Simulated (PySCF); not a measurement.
# Static response to an electric field

Compound: C4H6F2O2.
Structure used (GFN2-xTB), in Å, numbered top down from 1:
```xyz
14
C4H6F2O2 angstrom
C     -1.0752    0.8669    0.7850
C     -0.3946   -0.2091   -0.0205
O      0.8997   -0.5363    0.4342
C      1.9028    0.2055   -0.0915
F      3.0415   -0.4908    0.0005
F      2.1053    1.3443    0.6249
C     -1.1234   -1.2929   -0.6862
O     -0.5504   -0.2174   -1.3953
H     -0.4746    1.7740    0.7753
H     -1.1848    0.5300    1.8126
H     -2.0517    1.0803    0.3604
H      1.7402    0.4989   -1.1444
H     -2.2054   -1.3076   -0.6555
H     -0.6302   -2.2462   -0.8217
```

Level: PBE0/def2-SVPD (PySCF), static field, nuclei fixed, core orbitals frozen in the response. The polarisability tensor in these axes (au):

```
x   62.05  3.05  1.15
y    3.05 55.84  4.78
z    1.15  4.78 50.95
```

Q: What are the eigenvalues, a third of the trace, and Δα (Δα² = ½Σ(αi − αj)² over the three pairs)?

A: Principal values 48.00, 56.82 and 64.02 au; mean 56.28 au = 8.34 Å³ = 9.28 × 10⁻⁴⁰ C²·m²/J; Δα = 13.90 au (25 % of the mean).

Q: What is the dipole moment, and where does it point?

A: (-3.01, -0.42, -0.20) D, 3.05 D in size, pointing from the negative to the positive side. Measured along this direction, the outermost atoms are F5 at the negative end and H13 at the positive end.

Q: What depolarisation ratio follows for Rayleigh scattering of linearly polarised light, taking the static tensor?

A: ρ = 3Δα²/(45ᾱ² + 4Δα²) = 579.6/(142539 + 772.8) = 0.00404.

Q: Give the eigenvalues of the traceless quadrupole moment Θ = ½Σq(3rr − r²1), origin at the centre of nuclear charge.

A: -7.10, 1.70, 5.41 D·Å. The values depend on the origin, since the dipole doesn't vanish. The electronic extent ⟨r²⟩ about the same centre is 957 bohr², a root-mean-square distance of 2.05 Å for the 64 electrons.

Q: Find the Langevin capture rate constant for NH4+ (18.034 u) meeting this molecule (124.034 u), k = 2.342 × 10⁻⁹ cm³/s × √(α in Å³ / reduced mass in u).

A: The reduced mass is 15.75 u, so k = 1.70 × 10⁻⁹ cm³/s. The formula leaves out the permanent dipole, which adds to the capture rate.

Q: In TDDFT the mean static polarisability is Σ f/ω² over all singlet excitations (ω in hartree). How much of it do the 6 lowest give? Their energies (eV) and oscillator strengths: 8.28, 0.0112; 8.43, 0.0073; 8.58, 0.0178; 8.86, 0.0325; 9.03, 0.0210; 9.23, 0.0284.

A: They add up to 1.12 au, 2.0 % of the 56.28 au; the largest single term is 0.31 au, from the state at 8.86 eV. Terms in order: 0.12, 0.08, 0.18, 0.31, 0.19, 0.25 au. Higher excitations give the rest. The strengths listed sum to 0.118.

The structure is a single GFN2-xTB conformer in the gas phase; no vibrational or solvent corrections.

The TDDFT PBE0/def2-SVPD run behind this (14 atoms in its input) took 42 s of wall time on one thread of Arm Neoverse V1, with a peak memory of 0.88 GiB. The host was shared with other jobs, which can slow a run.
